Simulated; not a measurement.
Digermane + `F[CH2][AlH2]` → `F[CH2][GeH2][GeH3]` + `[AlH3]`  (redistribution)

Computed with an electronic-structure code on PBE0-D4/def2-TZVP structures; ΔE is electronic, products minus reactants. CCSD(T)/CBS is the MP2 limit (def2-TZVPP, def2-QZVPP) plus CCSD(T) − MP2 in def2-TZVPP, frozen cores. This one scheme is used for every species. DFT in def2-TZVPP. B3LYP here is the variant with VWN-RPA as its local correlation; programs differ in this. For Ge outer-core shells are correlated without core-valence functions, which leaves a few kJ/mol of doubt a bond. Scalar relativity is left out up to krypton. Each species was taken in one conformer, which may not be the lowest.

```
             level  ΔE (kJ/mol)  difference from CCSD(T)/CBS
            PBE-D4         10.3                          3.5
         r2SCAN-D4         10.4                          3.6
           PBE0-D4          9.3                          2.5
          B3LYP-D4          8.9                          2.1
           ωB97X-V          7.4                          0.6
           ωB97M-V          9.4                          2.6
            B2PLYP          9.3                          2.5
              PBE0         11.8                          5.0
             B3LYP         13.2                          6.4
     HF/def2-TZVPP          8.1                          1.3
    MP2/def2-TZVPP          2.3                         -4.5
SCS-MP2/def2-TZVPP          2.6                         -4.2
     HF/def2-QZVPP          9.6                          2.8
    MP2/def2-QZVPP          4.6                         -2.2
SCS-MP2/def2-QZVPP          4.9                         -1.9
      HF/CBS(def2)          9.8                          3.0
       CCSD(T)/CBS          6.8                            0
```

Largest T1 diagnostic among the species: 0.012.

In def2-TZVPP, CCSD(T) changes the Hartree–Fock value by −4.3 kJ/mol (the triples alone add −0.8 kJ/mol) and MP2 changes it by −5.8 kJ/mol. The D4 term adds −4.3 kJ/mol with B3LYP and −2.5 kJ/mol with PBE0; it sums over pairs of atoms, weighted by their polarisabilities, and B3LYP, whose exchange is more repulsive, gets the larger term.

CCSD(T)/CBS has its own doubt, a few kJ/mol and more with outer-core shells, so smaller differences from it don't rank the levels.

Wall times of runs on species here (4 to 11 atoms): PBE-D4/def2-TZVPP single point (4 runs), 0.4 to 3.7 s each; B3LYP-D4/def2-TZVPP single point (4 runs), 0.5 to 10 s each; r2SCAN-D4/def2-TZVPP single point (4 runs), 0.85 to 7.5 s each; wB97X-V/def2-TZVPP single point (4 runs), 1.3 to 14 s each; wB97M-V/def2-TZVPP single point (4 runs), 1.4 to 21 s each; PBE0-D4/def2-TZVP vibrational analysis (3 runs), 6 s to 1.8 min each. They ran on 2 threads of AMD EPYC 7R13 or Arm Neoverse V1 (where recorded). Some hosts were shared, so the times are rough. The program was a development build.
